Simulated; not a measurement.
A set of 12 reactions (ligand exchange), with CCSD(T)/CBS values in kJ/mol:

```csv
reaction,ΔE
`N#[C][SnH3]` + `CCN` → `CC[NH][SnH3]` + `C#N`,36.5
`[OH][Ga]([F])[O][SiH3]` + `N=[CH][SnH3]` → `[SiH3]/N=[CH]\[SnH3]` + `[OH][Ga]([OH])[F]`,64.3
`BC(F)[SiH3]` + `OC[SiH2]Br` → `BOC[SiH2]Br` + `FC[SiH3]`,-130.5
`[SiH3][GeH3]` + CH₃NH₂ → `C[NH][GeH3]` + SiH₄,18.8
`C#C[SiH2]P` + CH₃SH → `CSP` + `C#C[SiH3]`,12.1
`B[SiH2]Br` + `C[SeH]` → `B[Se]C` + `[SiH3]Br`,-123.5
`CBC` + `C[SiH2]N` → `CBN[SiH2]C` + CH₄,-138.5
`B[SiH2]Br` + `BO` → `BO[SiH2]Br` + BH₃,-105.6
`C[CH](F)[AlH2]` + `OC[SiH](F)F` → `F[SiH](F)C[O][AlH2]` + `CCF`,-177.9
`[OH][Al]([SH])[O][SiH3]` + `BOCO` → `BOCO[SiH3]` + `[OH][Al]([OH])[SH]`,28.2
`C[O][Mg][O]C` + NH₃ → `C[O][Mg][NH2]` + CH₃OH,62.6
`CN([SiH3])[SiH](O)O` + `[OH][In]([SH])[Br]` → `[SiH3][O][In]([SH])[Br]` + `CN[SiH](O)O`,-53.0
```

Gas-phase electronic energies from the program, PBE0-D4/def2-TZVP geometries. CBS: MP2 limit from def2 TZ/QZ plus the TZ coupled-cluster correction, frozen cores. This one scheme is used for every species. DFT in def2-TZVPP. B3LYP here is the variant with VWN-RPA as its local correlation; programs differ in this. def2 core potentials past Kr. For Br, Ga, Ge, In, Mg, Se, Sn outer-core shells are correlated without core-valence functions, which leaves a few kJ/mol of doubt a bond. Scalar relativity is left out up to krypton. One conformer a species, not always the lowest.

Give the mean, mean absolute and largest difference (level minus CCSD(T)/CBS, kJ/mol) for: r2SCAN-D4, PBE0-D4, B3LYP-D4, ωB97X-V, B2PLYP, r2SCAN, PBE0, B3LYP, MP2/def2-TZVPP, SCS-MP2/def2-TZVPP, CCSD/def2-TZVPP, CCSD(T)/def2-TZVPP, SCS-MP2/def2-QZVPP, CCSD/CBS(def2). (An estimate is asked.)

The calculation gave: 
```json
{"level": "r2SCAN-D4", "mean": "2.1", "mean absolute": "3.2", "largest": "8.1"}
{"level": "PBE0-D4", "mean": "4.7", "mean absolute": "6.6", "largest": "16.9"}
{"level": "B3LYP-D4", "mean": "-0.3", "mean absolute": "2.0", "largest": "4.3"}
{"level": "ωB97X-V", "mean": "2.1", "mean absolute": "2.6", "largest": "8.4"}
{"level": "B2PLYP", "mean": "-0.8", "mean absolute": "2.4", "largest": "5.8"}
{"level": "r2SCAN", "mean": "2.4", "mean absolute": "3.4", "largest": "8.4"}
{"level": "PBE0", "mean": "5.7", "mean absolute": "7.2", "largest": "18.7"}
{"level": "B3LYP", "mean": "1.4", "mean absolute": "3.5", "largest": "8.4"}
{"level": "MP2/def2-TZVPP", "mean": "-2.9", "mean absolute": "3.8", "largest": "-8.6"}
{"level": "SCS-MP2/def2-TZVPP", "mean": "-2.8", "mean absolute": "4.8", "largest": "-11.6"}
{"level": "CCSD/def2-TZVPP", "mean": "0.7", "mean absolute": "3.5", "largest": "7.4"}
{"level": "CCSD(T)/def2-TZVPP", "mean": "0.1", "mean absolute": "2.4", "largest": "5.2"}
{"level": "SCS-MP2/def2-QZVPP", "mean": "-2.9", "mean absolute": "4.4", "largest": "-11.0"}
{"level": "CCSD/CBS(def2)", "mean": "0.6", "mean absolute": "2.1", "largest": "4.3"}
```

The largest T1 diagnostic in the set is 0.015, for `[SiH3]/N=[CH]\[SnH3]` (customary mark 0.02).

CCSD(T)/CBS is a level of theory with its own doubt, and the functionals carry their triple-zeta basis error, so these figures describe this set and don't rank the functionals.

Wall times of runs on species here (3 to 15 atoms): PBE0-D4/def2-TZVPP single point (47 runs), 0.25 to 8.5 s each on 2 to 4 threads, plus one NVIDIA H100 GPU for one of the runs; r2SCAN-D4/def2-TZVPP single point (47 runs), 0.6 to 10 s each on 2 to 4 threads, plus one NVIDIA H100 GPU for one of the runs; wB97X-V/def2-TZVPP single point (47 runs), 0.75 to 18 s each on 2 to 4 threads, plus one NVIDIA H100 GPU for one of the runs; MP2/def2-QZVPP single point (35 runs), 4.1 to 35 s each on 2 to 4 threads, plus one NVIDIA H100 GPU for 2 of the runs; PBE0-D4/def2-TZVP relaxation (47 runs), 0.85 s to 2.6 min each on 2 to 4 threads, plus one NVIDIA H100 GPU for 3 of the runs; PBE0-D4/def2-TZVP vibrational analysis (38 runs), 1.7 s to 3.6 min each on 2 to 4 threads. They ran on various AMD EPYC, Arm Neoverse and Intel Xeon processors (where recorded). Some hosts and some GPUs were shared, and the program was a development build.
